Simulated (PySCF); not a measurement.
The PySCF input:
```python
from pyscf import gto, scf, dft

mol = gto.Mole()
mol.atom = '''
    N    -1.090199    0.195504    0.263220
    C     0.048134   -0.049398    0.013786
    O     1.145452   -0.105508   -0.338827
    H    -1.821018   -0.228081    0.785354
'''
mol.basis = '6-31g*'
mol.charge = 0
mol.spin = 0
mol.verbose = 4
mol.build()

mf = dft.RKS(mol)
mf.xc = 'pw91,pw91'
mf.kernel()
```

Q: What HOMO-LUMO gap does PW91/6-31G* run with PySCF give?

A: 6.78 eV

Q: Estimate the Mulliken (on the basis functions themselves) charges in atom order that PW91/6-31G* returns for this input.

A: N1 -0.56, C2 0.50, O3 -0.30, H4 0.36

Q: What is the computed nuclear repulsion energy (PW91/6-31G*)?

A: 59.9963 Eh

Q: Give the dipole moment at the level PW91/6-31G*.

A: 2.36 D

Q: Give the number of basis functions at the level PW91/6-31G*.

A: 44
